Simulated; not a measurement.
Results of a calculation; reference values are marked as such.
All-electron atom: Md V in [Hg] 5f11 6p5.5 6f0.5 (fractional occupations, a model configuration). Code: a radial shooting solver on a logarithmic mesh with Libxc functionals. Model: Dirac Kohn-Sham, LDA (Slater exchange, VWN5 correlation), spin-unpolarised, spherical densities, point nucleus; open shells are shared between the two j in proportion to 2j + 1.

Normalised radial functions P(r) = r R(r) (large component), r in bohr:

r	6d3/2	6d5/2
0.0006835	0.0000	0.0000
0.001105	0.0001	0.0000
0.001785	0.0002	0.0000
0.002885	0.0004	0.0002
0.004662	0.0013	0.0006
0.007534	0.0039	0.0023
0.01218	0.0115	0.0079
0.01968	0.0323	0.0249
0.0318	0.0801	0.0675
0.05139	0.1550	0.1411
0.08372	0.1782	0.1785
0.1353	-0.0096	0.0159
0.2186	-0.2540	-0.2407
0.3533	0.0149	-0.0235
0.571	0.3894	0.3791
0.9228	-0.1219	-0.0547
1.491	-0.7692	-0.7261
2.41	-0.6342	-0.6595
3.895	-0.1696	-0.1936
6.294	-0.0094	-0.0121
10.17	0.0000	-0.0001

6d3/2 (empty): eigenvalue -39.164 eV, 3 radial nodes at r = 0.133, 0.349, 0.858 bohr, <r> = 2.00 bohr, 90 % of the charge inside 2.91 bohr. 6d5/2 (empty): eigenvalue -37.527 eV, 3 radial nodes at r = 0.139, 0.361, 0.892 bohr, <r> = 2.08 bohr, 90 % of the charge inside 3.03 bohr.

Time and hardware: the run behind this took 0.25 s of wall time on one thread of Arm Neoverse V2. The host was shared, so the time is rough.
